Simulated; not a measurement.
`CNB(C)[SiH3]` + HCl → `CB([SiH3])Cl` + CH₃NH₂ at 400 K and 1 bar (ligand exchange at a B–N bond).

Gas-phase electronic energies from the program, PBE0-D4/def2-TZVP geometries. CBS: MP2 limit from def2 TZ/QZ plus the TZ coupled-cluster correction, frozen cores. This one scheme is used for every species. Each species was taken in one conformer, which may not be the lowest.

| species | CCSD(T)/CBS energy (Eh) | H − E (kJ/mol) | S (J/(mol·K)) |
| --- | --- | --- | --- |
| `CNB(C)[SiH3]` | -450.73419 | 357.7 | 417.5 |
| HCl | -460.38127 | 29.6 | 195.4 |
| `CB([SiH3])Cl` | -815.34368 | 205.3 | 392.2 |
| CH₃NH₂ | -95.75281 | 185.4 | 256.0 |

H − E and S are ideal-gas, rigid-rotor, harmonic terms from PBE0-D4/def2-TZVP, for one conformer and one mirror image of each species. 1 Eh = 2625.50 kJ/mol, R = 8.31446 J/(mol·K).

By hand: ΔE, ΔH, ΔS and ΔG.

ΔE = (-815.34368) + (-95.75281) − (-450.73419) − (-460.38127) = 0.01897 Eh = 49.8 kJ/mol. Δ(H − E) = 205.3 + 185.4 − 357.7 − 29.6 = 3.4, so ΔH = 53.2 kJ/mol. ΔS = 392.2 + 256.0 − 417.5 − 195.4 = 35.3 J/(mol·K). ΔG = 53.2 − 400 × (35.3)/1000 = 39.1 kJ/mol.

By hand: the equilibrium constant, and the temperature at which ΔG would vanish if ΔH and ΔS stayed fixed.

log₁₀ K = −ΔG/(RT ln 10) = -5.1. ΔG = 0 at ΔH/ΔS = 1507 K.

ΔH outweighs TΔS. A doubt of 5 kJ/mol in ΔE shifts log₁₀ K by 0.7 here. Other conformers and mirror images would add mixing entropy, several J/(mol·K) or more a flexible species. Modes under 60 cm⁻¹, often nearly free rotors, make the harmonic entropy too high. These are equilibria of isolated gas molecules and say nothing of rates. Largest T1 diagnostic: 0.013 (customary marks: 0.02 for closed shells, 0.045 for open ones).

Wall times of runs on species here (2 to 15 atoms): PBE0-D4/def2-TZVP relaxation (4 runs), 0.65 s to 4.2 min each; PBE0-D4/def2-TZVP vibrational analysis (4 runs), 1.5 s to 7.9 min each. They ran on 2 to 4 threads (processor not recorded). The program was a development build.
